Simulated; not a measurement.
Two isomers of CH6BrNOSi: A = `N[SiH](Br)CO`, B = `NC[SiH](O)Br`.

Gas-phase electronic energies from the program, PBE0-D4/def2-TZVP geometries. CCSD(T)/CBS is the MP2 limit (def2-TZVPP, def2-QZVPP) plus CCSD(T) − MP2 in def2-TZVPP, frozen cores. DFT in def2-TZVPP. B3LYP here is the variant with VWN-RPA as its local correlation; programs differ in this. For Br outer-core shells are correlated without core-valence functions, which leaves a few kJ/mol of doubt a bond. Scalar relativity is left out up to krypton. Each species was taken in one conformer, which may not be the lowest.

A:

Z-matrix (Å, degrees):
```
Si
Br 1 2.263
C 1 1.879 2 103.3
N 1 1.699 2 114.0 3 117.6
H 1 1.480 2 105.3 3 -122.2
O 3 1.421 1 110.3 2 58.9
H 3 1.094 1 109.1 2 175.7
H 3 1.098 1 111.4 2 -66.2
H 4 1.009 1 118.2 2 -74.2
H 4 1.007 1 121.1 2 69.3
H 6 0.964 3 107.6 1 -59.3
```

B:

```xyz
11

N    -0.8387    0.5132   -1.4776
C    -0.5641    0.9310   -0.1042
Si    0.3773   -0.3231    0.9148
O     1.7731   -0.6106    0.1044
Br   -0.8214   -2.2104    1.0134
H    -1.4104   -0.3239   -1.4799
H     0.0260    0.2723   -1.9477
H    -1.5058    1.1783    0.3952
H     0.0130    1.8629   -0.1225
H     0.6318    0.0594    2.3269
H     2.3193   -1.3491    0.3772
```

**Question.** Which isomer does CCSD(T)/CBS put lower? Give the gap. (Best estimate.)

**Answer.** Computed: B, by 56.7 kJ/mol.

**Question.** Give E(B) − E(A) in kJ/mol with PBE0-D4, B2PLYP, MP2/def2-TZVPP, B3LYP-D4, CCSD(T)/def2-TZVPP, CCSD/def2-TZVPP, HF/def2-TZVPP. (Best estimate.)

**Answer.** Computed: PBE0-D4 -53.7, B2PLYP -56.3, MP2/def2-TZVPP -59.2, B3LYP-D4 -54.0, CCSD(T)/def2-TZVPP -56.8, CCSD/def2-TZVPP -57.4, HF/def2-TZVPP -58.6. None reverses the order clearly.

Largest T1 diagnostic: 0.009.

Wall times of runs on species here (11 atoms): MP2/def2-QZVPP single point (2 runs), 4.2 to 4.4 s each on one NVIDIA H100 GPU, with 2 threads; PBE0-D4/def2-TZVPP single point (2 runs), 6.5 s each on 2 threads; B3LYP-D4/def2-TZVPP single point (2 runs), 10 to 12 s each on 2 threads; PBE0-D4/def2-TZVP relaxation (2 runs), 15 to 16 s each on one NVIDIA H100 GPU, with 2 threads. The processor was AMD EPYC 7R13. The hosts and some GPUs were shared with other jobs. The program was a development build.
